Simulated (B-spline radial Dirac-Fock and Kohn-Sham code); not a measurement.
Calculated with a radial B-spline solver, using Dirac-Fock orbitals of the configuration average with a finite nucleus.

**Question.** This computed X-ray form factor belongs to an atom or ion in its tabulated ground configuration. Which?

```
sin θ/λ (Å⁻¹)      f₀
         0.15  47.406
         0.25  42.533
          0.3  39.972
          0.4  35.215
          0.9  20.496
          1.1  17.606
          1.8  11.344
          3.5   4.902
            4   4.348
```

**Answer.** Ce⁷⁺, with 51 electrons in [Kr] 4d10 5s2 5p3. f₀ tends to the number of electrons as s goes to zero, which the first rows give only roughly, and the rate of fall reflects the nuclear charge, 58.

**Question.** This computed X-ray form factor belongs to an atom or ion in its tabulated ground configuration. Which?

```
sin θ/λ (Å⁻¹)     f₀
         0.05  8.999
         0.15  8.992
         0.25  8.978
          0.3  8.968
         0.35  8.957
          0.4  8.944
          0.8  8.778
          1.8  7.949
            2  7.728
```

**Answer.** Yb⁶¹⁺, with 9 electrons in [He] 2s2 2p5. f₀ tends to the number of electrons as s goes to zero, which the first rows give only roughly, and the rate of fall reflects the nuclear charge, 70.

**Question.** This computed X-ray form factor belongs to an atom or ion in its tabulated ground configuration. Which?

```
sin θ/λ (Å⁻¹)      f₀
         0.07  79.396
          0.1  78.779
         0.27  72.008
          0.4  64.681
          0.5  58.891
         0.61  52.982
         1.68  23.525
         2.06  18.661
         3.09  12.723
```

**Answer.** Bk¹⁷⁺, with 80 electrons in [Xe] 4f14 5d10 6s2. f₀ tends to the number of electrons as s goes to zero, which the first rows give only roughly, and the rate of fall reflects the nuclear charge, 97.

**Question.** This computed X-ray form factor belongs to an atom or ion in its tabulated ground configuration. Which?

| sin θ/λ (Å⁻¹) | f₀ |
| --- | --- |
| 0.04 | 60.709 |
| 0.1 | 59.237 |
| 0.13 | 58.096 |
| 0.26 | 51.224 |
| 0.33 | 47.071 |
| 0.85 | 25.587 |
| 1.37 | 17.039 |
| 2.2 | 11.119 |
| 3.54 | 5.772 |

**Answer.** Ho⁶⁺, with 61 electrons in [Kr] 4d10 4f9 5s2 5p4. f₀ tends to the number of electrons as s goes to zero, which the first rows give only roughly, and the rate of fall reflects the nuclear charge, 67.

**Question.** This computed X-ray form factor belongs to an atom or ion in its tabulated ground configuration. Which?

```csv
sin θ/λ (Å⁻¹),f₀
0.06,57.665
0.14,56.223
0.2,54.487
0.34,48.912
0.58,37.894
0.83,28.508
0.99,24.195
1.18,20.542
1.41,17.632
```

**Answer.** Lu¹³⁺, with 58 electrons in [Kr] 4d10 4f10 5s2. f₀ tends to the number of electrons as s goes to zero, which the first rows give only roughly, and the rate of fall reflects the nuclear charge, 71.
